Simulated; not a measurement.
Cartesian coordinates in Å:
```
N 1.288 1.852 -1.073
C 1.127 0.673 -0.663
C 0.160 0.234 0.404
F -0.481 1.352 0.925
Si -1.174 -0.929 -0.330
S 1.110 -0.625 1.668
H 0.682 2.495 -0.559
H 1.708 -0.137 -1.111
H -0.493 -2.017 -1.070
H -2.050 -0.146 -1.236
H -1.952 -1.480 0.808
H 0.076 -1.270 2.236
```

The species carries charge 0 and has multiplicity 1.

(1) List the r2SCAN/def2-TZVPP orbital energies in eV (the Gaussian-basis code of the program). (Estimate.)

Results:

(1) The calculation gave: Occupied: -2409.92, -1791.63, -666.77, -385.36, -276.49, -274.83, -214.33, -158.43, -158.33, -158.18, -142.12, -96.99, -96.96, -96.96, -32.26, -24.24, -21.15, -17.93, -15.64, -14.66, -13.69, -12.70, -11.94, -11.04, -10.54, -9.78, -9.58, -9.23, -8.83, -7.82, -6.91, -6.77. Lowest empty: -1.79, -1.08, 0.07, 0.36, 0.75, 0.88, 1.30, 1.73.
